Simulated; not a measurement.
Cs I, 55 electrons, occupied as [Kr] 4d10 5s2 5p5 6s1 7s1 (not the ground configuration).

All-electron calculation, scalar-relativistic Kohn-Sham, LDA (Slater exchange, Perdew-Wang correlation), spin-unpolarised, spherical densities, finite nucleus; Fermi nuclear charge, rms radius 4.8041 fm. Program: a radial shooting solver on a logarithmic mesh with Libxc functionals.

Energy parts (hartree):
| part | energy |
|---|---|
| total | -7779.9509 |
| kinetic | 8194.3942 |
| electron-nucleus | -18817.8360 |
| Hartree | 3029.0366 |
| exchange-correlation | -185.5456 |

Orbitals (lengths in bohr, moments of r in powers of bohr; r(90%) holds 90 % of the orbital's charge):
| orbital | occ. | eigenvalue (hartree) | r(90%) |
|---|---|---|---|
| 1s | 2 | -1314.382 | 0.0470 |
| 2s | 2 | -206.4591 | 0.173 |
| 2p | 6 | -185.3461 | 0.160 |
| 3s | 2 | -43.13019 | 0.440 |
| 3p | 6 | -36.33328 | 0.446 |
| 3d | 10 | -26.32443 | 0.429 |
| 4s | 2 | -8.35647 | 1.00 |
| 4p | 6 | -6.17979 | 1.08 |
| 4d | 10 | -3.00930 | 1.27 |
| 5s | 2 | -1.23690 | 2.46 |
| 5p | 5 | -0.72946 | 2.95 |
| 6s | 1 | -0.18291 | 6.59 |
| 7s | 1 | -0.04371 | 15.4 |

The highest occupied level is 7s at -1.189 eV. The electron density at the nucleus is 3.052e+05 e/bohr^3 (large components only).

Run on one thread of a shared host, so times are rough (AMD EPYC 7R43 64-Core Processor): 0.12 s of CPU time, 0.12 s wall, 14 iterations on 2440 mesh points.
